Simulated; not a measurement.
Reactions of CH$_{7}$ISi$_{2}$, SMILES `[SiH3]C[SiH2]I`.

Program: an electronic-structure code. Geometries: PBE0-D4/def2-TZVP. ΔE: electronic, gas phase. CCSD(T)/CBS adds triple-zeta CCSD(T) − MP2 to the extrapolated MP2 energy (def2 sets, frozen cores). This one scheme is used for every species, atoms too. DFT in def2-TZVPP. Open shells (•) are unrestricted, without spin–orbit coupling. Spin–orbit coupling would lower the free atoms: a little for C, Si; strongly for I. def2 core potentials past Kr. For Br, I outer-core shells are correlated without core-valence functions, so the limit isn't a true one: a few kJ/mol of doubt a bond, and 10 to 20 or more in all where bonds break to atoms. Scalar relativity is left out up to krypton. Each species was taken in one conformer, which may not be the lowest.

```tsv
reaction	B2PLYP (kJ/mol)	PBE-D4 (kJ/mol)	PBE0-D4 (kJ/mol)
`[SiH3]C[SiH2]I` + HBr → `[SiH3]C[SiH2]Br` + HI	-10	-6	-6
`[SiH3]C[SiH2]I` + H₂ → `[SiH3]I` + `C[SiH3]`	-18	-7	-9
`[SiH3]C[SiH2]I` + CH₃OH → `CO[SiH2]C[SiH3]` + HI	-9	4	4
`[SiH3]C[SiH2]I` + `CF` → `FC[SiH2]I` + `C[SiH3]`	27	25	29
`[SiH3]C[SiH2]I` + H₂S → `[SiH3]CS` + `[SiH3]I`	67	67	70
`[SiH3]C[SiH2]I` → C• + 7 H• + I• + 2 Si•	3409	3444	3439
`[SiH3]C[SiH2]I` → `[SiH3]CI` + `[SiH2]`	370	380	394
`[SiH3]C[SiH2]I` + H₂O → `O[SiH2]I` + `C[SiH3]`	-95	-79	-80
`[SiH3]C[SiH2]I` + NH₃ → `N[SiH2]I` + `C[SiH3]`	-55	-46	-46
```

Problem. Give the CCSD(T)/CBS values in the same order. (Best estimate.)

Solution. Computed: -6, -7, -1, 32, 72, 3476, 377, -81, -46 kJ/mol.

Largest T1 diagnostic: 0.014, for `[SiH2]`.

Wall-clock times of runs on species here (2 to 15 atoms): PBE0-D4/def2-TZVPP single point (19 runs), 0.05 to 14 s each on 2 to 4 threads, plus one NVIDIA H100 GPU for one of the runs; PBE0-D4/def2-TZVP vibrational analysis (15 runs), 0.15 s to 1.7 min each on 2 to 4 threads. They ran on various AMD EPYC, Arm Neoverse and Intel Xeon processors (where recorded). Some hosts and some GPUs were shared, so the times are rough. The program was a development build.
